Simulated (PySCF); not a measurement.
A PySCF script (with the pyscf-properties extension) for the NMR shieldings of SMILES [F][GaH][N]1[C@@H](C=C)CC1, C5H9FGaN, on a GFN2-xTB geometry:

```python
import basis_set_exchange as bse
import numpy as np
from pyscf import gto, dft
from pyscf.prop import nmr

atoms = """
C    -2.221477    0.842115    1.060802
C    -1.160927    0.781015    0.269263
C    -0.563635   -0.487001   -0.236164
C     0.092621   -0.443763   -1.625384
C     1.427578   -0.747193   -0.939713
N     0.758663   -0.761803    0.374005
Ga    1.351739    0.148024    1.888488
F     2.958298    0.848953    1.831008
H    -2.770196   -0.043807    1.336517
H    -2.591913    1.776045    1.449421
H    -0.623722    1.683081   -0.017008
H    -1.253523   -1.324549   -0.084573
H    -0.255010   -1.209460   -2.314095
H     0.042715    0.531763   -2.105467
H     1.858757   -1.723889   -1.182161
H     2.202959    0.018020   -1.060630
H     0.740077    0.124478    3.294166
"""
names = dict.fromkeys(["C", "N", "Ga", "F", "H"], "pcSseg-1")
basis = {el: gto.basis.parse(bse.get_basis(n, elements=[el], fmt="nwchem")) for el, n in names.items()}
mol = gto.M(atom=atoms, basis=basis, charge=0, verbose=0)
mf = dft.RKS(mol, xc="PBE0")
mf.grids.level = 2
mf.grids.alignment = dft.numint.BLKSIZE   # the property module wants whole blocks of grid points
mf.conv_tol = 1e-9
mf.kernel()

calc = nmr.RKS(mf)   # GIAO
C = mf.mo_coeff
Co = C[:, mf.mo_occ > 0]
resp = mf.gen_response(singlet=True, hermi=2)
def vind(x):   # induced exchange potential for any number of trial vectors
    d = np.einsum("pi,xij,qj->xpq", C, 2 * x.reshape(-1, C.shape[1], Co.shape[1]), Co, optimize=True)
    return np.einsum("xpq,pi,qj->xij", resp(d - d.transpose(0, 2, 1)), C, Co, optimize=True).ravel()
mo1, _ = nmr.rhf.solve_mo1(calc, with_cphf=vind)
sigma = calc.kernel(mo1)
for i, s in enumerate(sigma):   # ppm
    print("%2d %-2s %9.2f" % (i, mol.atom_pure_symbol(i), np.trace(s) / 3))
```

Task: Give the expected output.

Result: 
```
 0 C      63.31
 1 C      32.26
 2 C     117.17
 3 C     157.64
 4 C     135.41
 5 N     158.75
 6 Ga   1431.97
 7 F     322.38
 8 H      26.31
 9 H      26.43
10 H      25.32
11 H      26.83
12 H      28.93
13 H      29.38
14 H      27.60
15 H      27.26
16 H      26.31
```

These numbers come from an equivalent density-fitted implementation of the same equations, which agrees with the script to about 0.01 ppm for H and up to a few tenths of a ppm for heavy atoms, so last digits may differ.

Relativistic effects, spin–orbit coupling among them, are left out; they matter for Ga and for the light atoms bonded to it.

Size and cost of the density-fitted run: 205 basis functions, 30 s wall time on 1 thread of an Arm Neoverse V2, shared host; peak memory 1 GiB.
